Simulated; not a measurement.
Reactions of C$_{3}$H$_{5}$FSi (`C#CC[SiH2]F`).

Program: an electronic-structure code. Geometries: PBE0-D4/def2-TZVP. ΔE: electronic, gas phase. CCSD(T)/CBS adds triple-zeta CCSD(T) − MP2 to the extrapolated MP2 energy (def2 sets, frozen cores). This one scheme is used for every species. Double bonds are as drawn, so ΔE can hold a change between cis and trans. DFT in def2-TZVPP. Triplets are unrestricted, without spin–orbit coupling. One conformer a species, not always the lowest.

| reaction | CCSD(T)/CBS(def2) (kJ/mol) |
| --- | --- |
| `C#CC[SiH2]F` + `C[SiH3]` → `F[SiH3]` + `C#CCC[SiH3]` | 57 |
| `C#CC[SiH2]F` + `N[SiH2]S` → `N[SiH2]S[SiH2]F` + `C#CC` | -74 |
| `C#CC[SiH2]F` + CH₄ → `C#CC[SiH2]C` + H–F | 138 |
| `C#CC[SiH2]F` + `C/N=C/O` → `C#CC[SiH3]` + `C/N=C(/O)F` | 190 |
| `C#CC[SiH2]F` → `F/C=C1/C[SiH2]1` | 234 |
| `C#CC[SiH2]F` + `CN[SiH](O)O` → `CN([SiH2]F)[SiH](O)O` + `C#CC` | -72 |
| `C#CC[SiH2]F` → `C#CC` + `F[SiH]` | ? |
| `C#CC[SiH2]F` → `C#C[SiH2]F` + `[CH2]` (triplet) | 420 |
| `C#CC[SiH2]F` → `FC1C=C[SiH2]1` | ? |
| `C#CC[SiH2]F` + `C[Si](F)(S)S` → `C#CC[SiH2]C` + `F[Si](F)(S)S` | ? |

Q: Fill in the missing values. (An estimate is asked.)

A: the program gave: `C#CC[SiH2]F` → `C#CC` + `F[SiH]`: +206.5 kJ/mol; `C#CC[SiH2]F` → `FC1C=C[SiH2]1`: +163.3 kJ/mol; `C#CC[SiH2]F` + `C[Si](F)(S)S` → `C#CC[SiH2]C` + `F[Si](F)(S)S`: +0.6 kJ/mol.

Largest T1 diagnostic: 0.015, for `F[SiH]`.

Wall-clock times of runs on species here: CCSD(T)/def2-TZVPP single point (22 runs), 0.25 s to 3.8 min each. They ran on 2 to 4 threads of various AMD EPYC, Arm Neoverse and Intel Xeon processors (where recorded), plus one NVIDIA H100 GPU for one of the runs. Some shared hosts and GPUs; development build.
